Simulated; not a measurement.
A set of 12 reactions (group exchange), with CCSD(T)/CBS values in kJ/mol:

| reaction | ΔE |
| --- | --- |
| `CC[NH][GaH2]` + `C[SiH2]S[SiH3]` → `C[SiH2]S[SiH2][GaH2]` + `CCN` | 40.0 |
| `[SeH][CH]1[CH2][GeH2]1` + `B[SiH2]F` → `B[SiH](F)[SeH]` + `[CH2]1[CH2][GeH2]1` | -124.9 |
| `[AlH2][C]1=C[SiH2]C1` + `C#CC#C` → `C#CC#[C][AlH2]` + `C1=C[SiH2]C1` | -64.0 |
| `BCCCCl` + `[OH][SnH2][F]` → `[BH2][SnH2][OH]` + `FCCCCl` | 160.4 |
| `C=C=[N][SbH2]` + `CN(C)C` → `C[N](C)[SbH2]` + `C=C=NC` | 40.5 |
| `C#C[O][SbH2]` + `NCCS` → `[NH2][SbH2]` + `C#COCCS` | 40.8 |
| `C[NH][GeH]([OH])[Cl]` + `C=C(O)OC` → `C[NH][GeH]([Cl])[O]C` + `C=C(O)O` | 17.9 |
| `C=C(O)BCl` + `BF` → `C=C(O)BF` + `BCl` | 2.1 |
| `N[SiH](F)[O][SnH3]` + `C=O` → `O=[CH][SnH3]` + `N[SiH](O)F` | 70.8 |
| `[NH2][GeH2][SiH2]F` + `CNN` → `CN[SiH2]F` + `[NH2][GeH2][NH2]` | -249.4 |
| `CCC[BH][AlH2]` + `CCF` → `CC(F)[BH][AlH2]` + `CCC` | -23.4 |
| `[AlH2][BH][Al]([Cl])[Br]` + `CCO` → `O[BH][AlH2]` + `C[CH2][Al]([Cl])[Br]` | -208.9 |

Computed with an electronic-structure code on PBE0-D4/def2-TZVP structures; ΔE is electronic, products minus reactants. CCSD(T)/CBS is the MP2 limit (def2-TZVPP, def2-QZVPP) plus CCSD(T) − MP2 in def2-TZVPP, frozen cores. This one scheme is used for every species. Functionals use def2-TZVPP. B3LYP here is the variant with VWN-RPA as its local correlation; programs differ in this. def2 core potentials past Kr. For Br, Ga, Ge, Sb, Se, Sn outer-core shells are correlated without core-valence functions, which leaves a few kJ/mol of doubt a bond. Scalar relativity is left out up to krypton. Each species was taken in one conformer, which may not be the lowest. Close contacts that the SMILES don't draw, and that count in the energies: Se···B 2.25 Å in `B[SiH](F)[SeH]`; Al···F 2.07 Å in `CC(F)[BH][AlH2]`.

**Question.** Give the mean, mean absolute and largest difference (level minus CCSD(T)/CBS, kJ/mol) for: r2SCAN-D4, PBE0-D4, ωB97X-V, B2PLYP, PBE0, B3LYP, MP2/def2-TZVPP, SCS-MP2/def2-TZVPP, CCSD/def2-TZVPP, CCSD(T)/def2-TZVPP, HF/def2-QZVPP, SCS-MP2/def2-QZVPP, MP2/CBS(def2), CCSD/CBS(def2). (Best estimate.)

**Answer.** Computed: 
```
             level  mean  mean absolute  largest
         r2SCAN-D4  -2.5            5.9    -22.5
           PBE0-D4  -1.6            8.2     22.5
           ωB97X-V   1.2            3.0     13.1
            B2PLYP   0.1            2.9      8.8
              PBE0  -1.7            8.5     23.1
             B3LYP   0.4            5.0     14.8
    MP2/def2-TZVPP  -1.2            4.7    -15.0
SCS-MP2/def2-TZVPP   1.0            5.0     11.9
   CCSD/def2-TZVPP   0.4            3.7    -10.7
CCSD(T)/def2-TZVPP  -0.6            2.3     -9.3
     HF/def2-QZVPP   6.8           12.5     52.6
SCS-MP2/def2-QZVPP   1.5            5.1    -11.9
     MP2/CBS(def2)  -0.7            5.5    -15.7
    CCSD/CBS(def2)   0.9            1.8      8.1
```

The largest T1 diagnostic in the set is 0.016, for `O=[CH][SnH3]` (customary mark 0.02).

CCSD(T)/CBS is a level of theory with its own doubt, and the functionals carry their triple-zeta basis error, so these figures describe this set and don't rank the functionals.

Wall times of runs on species here (4 to 15 atoms): PBE0-D4/def2-TZVPP single point (48 runs), 0.3 to 8 s each on 2 to 4 threads, plus one NVIDIA H100 GPU for 2 of the runs; r2SCAN-D4/def2-TZVPP single point (48 runs), 0.7 to 11 s each on 2 to 4 threads, plus one NVIDIA H100 GPU for 2 of the runs; CCSD(T)/def2-QZVPP single point (5 runs), 4.8 s to 1.9 min each on 2 to 4 threads, plus one NVIDIA H100 GPU for one of the runs; MP2/def2-QZVPP single point (43 runs), 3.4 to 59 s each on 2 to 4 threads, plus one NVIDIA H100 GPU for 4 of the runs; CCSD(T)/def2-TZVPP single point (48 runs), 0.8 s to 14 min each on 2 to 4 threads, plus one NVIDIA H100 GPU for 7 of the runs; PBE0-D4/def2-TZVP vibrational analysis (37 runs), 2.1 s to 5.9 min each on 2 to 4 threads, plus one NVIDIA H100 GPU for one of the runs. They ran on various AMD EPYC, Arm Neoverse and Intel Xeon processors (where recorded). Some hosts and some GPUs were shared, so the times are rough. The program was a development build.
